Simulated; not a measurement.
Compare A (`C/C=C/C(=O)OC`) with its isomer B (`C=C(CC)C(=O)O`).

Gas-phase electronic energies from the program, PBE0-D4/def2-TZVP geometries. CCSD(T)/CBS adds triple-zeta CCSD(T) − MP2 to the extrapolated MP2 energy (def2 sets, frozen cores). Functionals use def2-TZVPP. B3LYP here is the variant with VWN-RPA as its local correlation; programs differ in this. Each species was taken in one conformer, which may not be the lowest.

A:

```xyz
15

C    -0.7153    2.7236    1.0128
C    -0.8261    1.3378    0.4966
C     0.1993    0.5438    0.2032
C    -0.0297   -0.8188   -0.3048
O    -1.1016   -1.3339   -0.4982
O     1.1378   -1.4423   -0.5352
C     1.0244   -2.7701   -1.0298
H    -1.2158    3.4255    0.3381
H    -1.2203    2.8144    1.9797
H     0.3234    3.0349    1.1316
H    -1.8251    0.9343    0.3442
H     1.2289    0.8625    0.3240
H     0.4895   -2.7827   -1.9808
H     2.0433   -3.1278   -1.1616
H     0.4874   -3.4011   -0.3198
```

B:

```xyz
15

C    -0.8028    0.9947   -1.3551
C    -0.0738    0.1738   -0.6028
C     0.8904    0.6379    0.4448
C     0.3823    0.3992    1.8630
C    -0.1790   -1.2975   -0.7738
O     0.5251   -2.0926   -0.2042
O    -1.1341   -1.6854   -1.6373
H    -1.4983    0.6200   -2.0945
H    -0.7132    2.0701   -1.2468
H     1.8382    0.1092    0.3112
H     1.0838    1.7026    0.2918
H     0.2120   -0.6636    2.0408
H     1.1120    0.7498    2.5960
H    -0.5555    0.9324    2.0363
H    -1.0871   -2.6503   -1.6693
```

(1) Which isomer does CCSD(T)/CBS put lower? Give the gap. (An estimate is asked.)

(2) Give E(B) − E(A) in kJ/mol with CCSD(T)/def2-SVP, ωB97M-V, CCSD(T)/def2-TZVPP, PBE-D4, LDA (SPW92), HF/def2-TZVPP, B3LYP-D4. (Best estimate.)

(3) Does the order hold for the free energy at 298.15 K (harmonic terms from PBE0-D4)? (Best estimate.)

Largest T1 diagnostic: 0.014.

Results:

(1) Computed: B, by 40.6 kJ/mol.

(2) Computed: CCSD(T)/def2-SVP -39.6, ωB97M-V -37.1, CCSD(T)/def2-TZVPP -39.1, PBE-D4 -33.1, LDA (SPW92) -35.3, HF/def2-TZVPP -23.5, B3LYP-D4 -30.6. None reverses the order clearly.

(3) The program gave: Yes: G(B) − G(A) = -37.1 kJ/mol, for one conformer each. Modes under 60 cm⁻¹, often nearly free rotors, make the harmonic entropy too high.

The D4 term adds −5.9 kJ/mol with B3LYP and −3.3 kJ/mol with PBE0; it sums over pairs of atoms, weighted by their polarisabilities, and B3LYP, whose exchange is more repulsive, gets the larger term. From BLYP to BHLYP (50 % exact exchange), in def2-TZVPP and without D4, E(B) − E(A) moves by −6.4 kJ/mol.

Wall-clock times of runs on species here (15 atoms): CCSD(T)/def2-SVP single point (2 runs), 2.1 to 4.8 s each; B3LYP-D4/def2-TZVPP single point (2 runs), 4.3 to 4.4 s each; PBE-D4/def2-TZVPP single point (2 runs), 4.5 to 4.8 s each; B97M-V/def2-TZVPP single point (2 runs), 6 to 9.5 s each; CCSD(T)/def2-TZVPP single point (2 runs), 14 to 18 s each; PBE0-D4/def2-TZVP vibrational analysis (2 runs), 2.2 to 4.3 min each. They ran on one NVIDIA H100 GPU, with 2 threads of AMD EPYC 7R13. The hosts and some GPUs were shared with other jobs. The program was a development build.
